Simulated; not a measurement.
Calculated with an electronic-structure code (gas phase, PBE0-D4/def2-TZVP geometries, no zero-point term in ΔE). CCSD(T)/CBS is the MP2 limit (def2-TZVPP, def2-QZVPP) plus CCSD(T) − MP2 in def2-TZVPP, frozen cores. This one scheme is used for every species. Functionals use def2-TZVPP. B3LYP here is the variant with VWN-RPA as its local correlation; programs differ in this. HSE06 is defined as in plane-wave codes. Each species was taken in one conformer, which may not be the lowest.

`C[NH][Al]([Cl])[Cl]` + `C1=CC1` → `CC1=CC1` + `[NH2][Al]([Cl])[Cl]`  (formal exchange of groups at a C–N bond)

`C[NH][Al]([Cl])[Cl]`:

Z-matrix (Å, degrees):
```
C
N 1 1.449
H 1 1.095 2 112.0
H 1 1.092 2 109.9 3 -119.2
H 1 1.095 2 112.0 3 121.5
Al 2 1.748 1 128.6 3 119.4
H 2 1.009 1 112.6 3 -60.6
Cl 6 2.083 2 119.8 1 -179.9
Cl 6 2.084 2 120.0 1 0.1
```

`C1=CC1`:

Z-matrix (Å, degrees):
```
C
C 1 1.498
C 1 1.498 2 50.9
H 1 1.090 2 119.6 3 105.7
H 1 1.090 2 119.6 3 -105.7
H 2 1.076 1 145.6 3 -180.0
H 3 1.076 1 145.6 2 180.0
```

`CC1=CC1`:

Z-matrix (Å, degrees):
```
C
C 1 1.466
H 1 1.091 2 111.7
H 1 1.094 2 110.4 3 121.1
H 1 1.094 2 110.4 3 -121.1
C 2 1.289 1 152.0 3 0.0
C 2 1.499 1 143.5 3 -180.0
H 6 1.077 2 150.1 1 0.0
H 7 1.092 2 119.7 1 -74.1
H 7 1.092 2 119.7 1 74.1
```

`[NH2][Al]([Cl])[Cl]`:

Z-matrix (Å, degrees):
```
N
Al 1 1.747
H 1 1.006 2 124.4
H 1 1.006 2 124.4 3 -180.0
Cl 2 2.082 1 120.1 3 -0.0
Cl 2 2.082 1 120.1 3 -180.0
```

```tsv
level	ΔE (kJ/mol)	difference from CCSD(T)/CBS
LDA (SPW92)	-69.0	-4.1
PBE-D4	-66.8	-1.9
BLYP-D4	-63.5	1.4
r2SCAN-D4	-69.2	-4.3
B97M-V	-70.1	-5.2
B3LYP-D4	-65.0	-0.1
r2SCANh-D4	-69.3	-4.4
r2SCAN0-D4	-69.6	-4.7
HSE06-D4	-68.0	-3.1
CAM-B3LYP-D4	-65.1	-0.2
ωB97X-V	-64.0	0.9
B2PLYP	-66.2	-1.3
PBE-QIDH	-68.8	-3.9
PBE	-67.4	-2.5
revPBE	-67.5	-2.6
BLYP	-64.8	0.1
r2SCAN	-69.4	-4.5
PBE0	-68.6	-3.7
B3LYP	-66.0	-1.1
r2SCANh	-69.6	-4.7
r2SCAN0	-69.9	-5.0
HSE06	-68.6	-3.7
BHLYP	-66.5	-1.6
CAM-B3LYP	-65.8	-0.9
LC-ωPBE	-67.9	-3.0
RPA@PBE/def2-TZVPP	-57.2	7.7
HF/def2-SVP	-59.0	5.9
MP2/def2-SVP	-63.7	1.2
CCSD/def2-SVP	-57.7	7.2
CCSD(T)/def2-SVP	-57.7	7.2
HF/def2-TZVPP	-65.1	-0.2
MP2/def2-TZVPP	-68.5	-3.6
SCS-MP2/def2-TZVPP	-64.6	0.3
CCSD/def2-TZVPP	-63.7	1.2
HF/def2-QZVPP	-65.1	-0.2
MP2/def2-QZVPP	-69.3	-4.4
SCS-MP2/def2-QZVPP	-65.6	-0.7
HF/CBS(def2)	-65.1	-0.2
MP2/CBS(def2)	-69.9	-5.0
CCSD/CBS(def2)	-65.2	-0.3
CCSD(T)/CBS	-64.9	0
```

Largest T1 diagnostic among the species: 0.010.

At CCSD(T), def2-SVP lies +7.2 kJ/mol from the extrapolated value and def2-TZVPP +1.4 kJ/mol. Leaving LDA and LC-ωPBE aside and taking each functional with its dispersion term where it has one, the values spread over 6.6 kJ/mol, from B97M-V to BLYP-D4.

CCSD(T)/CBS has its own doubt, a few kJ/mol and more with outer-core shells, so smaller differences from it don't rank the levels.

Wall times of runs on species here (6 to 10 atoms): BLYP-D4/def2-TZVPP single point (4 runs), 0.25 to 2.1 s each; PBE-D4/def2-TZVPP single point (4 runs), 0.35 to 2.6 s each; B3LYP-D4/def2-TZVPP single point (4 runs), 0.4 to 4.9 s each; r2SCANh-D4/def2-TZVPP single point (4 runs), 0.5 to 6 s each; PBE0-D4/def2-TZVP relaxation (4 runs), 1.4 to 23 s each; PBE0-D4/def2-TZVP vibrational analysis (4 runs), 9.5 s to 1.8 min each. They ran on 2 to 4 threads of AMD EPYC 9R45 or Arm Neoverse V2 (where recorded). Some hosts were shared, so the times are rough. The program was a development build.
